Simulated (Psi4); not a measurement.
Here is a job for Psi4.
```
memory 2 GB

molecule mol {
0 2
C     1.268255   -0.686968    0.054276
C     0.070854    0.067688   -0.355768
C    -1.220381   -0.705141    0.015714
O     0.035776    1.377536    0.162533
H     1.923796   -0.307139    0.812966
H     1.476189   -1.640382   -0.387285
H     0.061400    0.203094   -1.449141
H    -2.088076   -0.127157   -0.291308
H    -1.262361   -0.863778    1.091595
H    -1.234941   -1.668954   -0.483606
H     0.125418    1.330557    1.121190
}

set {
  basis 6-31g*
  reference uhf
}

energy('mp2')
print_variables()
```

### Question
What number of basis functions does MP2/6-31G* in Psi4 give?

### Answer
74

### Question
Predict the nuclear repulsion energy from MP2/6-31G*.

### Answer
127.0052 Eh

### Question
Predict the total energy from MP2/6-31G*.

### Answer
-193.0417 Eh

### Question
Give the MP2 correlation energy at the level MP2/6-31G*.

### Answer
-0.5625 Eh

### Question
What is the computed SCF-reference <S^2> (MP2/6-31G*)?

### Answer
0.763

These values belong to the state on which the SCF converged, which isn't shown to be the lowest.
